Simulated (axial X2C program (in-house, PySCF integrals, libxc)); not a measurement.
**Photoelectron levels of NhO⁻ by EOM-IP-CCSD**

Computed with an axial X2C code built on PySCF integrals: two-component X2C with atomic mean-field Coulomb and Gaunt terms, Gaussian nuclei, basis Nh dyall-acv3z, O dyall-av3z with contracted cores.

R = 2.005 Å (0.960 times 2.088 Å, the PBE0 minimum at charge -1 for the lowest determinant).

Vertical detachment energies of NhO⁻ to the states of NhO:

```csv
Ω of NhO,vertical detachment energy (eV),above lowest (cm⁻¹),ionised spinor,one-hole weight
1/2,2.129,0,"45% O pπ, 25% O pσ, 11% Nh pσ",0.90
3/2,2.435,2469,88% O pπ,0.89
1/2,2.985,6907,"32% O pπ, 28% Nh pπ, 17% O pσ",0.93
1/2,8.838,54114,"26% Nh dσ, 25% Nh sσ, 22% O pσ",0.85
3/2,9.310,57920,"76% Nh dπ, 19% Nh dδ",0.92
5/2,9.322,58022,100% Nh dδ,0.93
```

This point took 34 s on 1 thread of Intel(R) Xeon(R) Processor @ 2.30GHz, with other jobs on the host.

Reference electrons by ω block (each with its −ω partner): 1/2: 33, 3/2: 18, 5/2: 8, 7/2: 2. 20 electrons of NhO⁻ correlated (inner shells frozen), 94 natural virtual spinors (a truncated set); levels can be off by some tenths of an eV. Roots sought by Ω: (1/2: 4, 3/2: 3, 5/2: 1); rows need 60 % one-particle weight and stop where some Ω has no more roots. Missing are any skipped roots, higher Ω and states of a further excitation; these come out far too high here and may in truth be low or lowest. T1 of the reference 0.032 (Lee–Taylor). Number of frozen shells: Nh 6 s, 5 p, 3 d, 2 f; O 1 s. Large amplitudes in the reference (orbital relaxation or multireference character) lower the reliability.
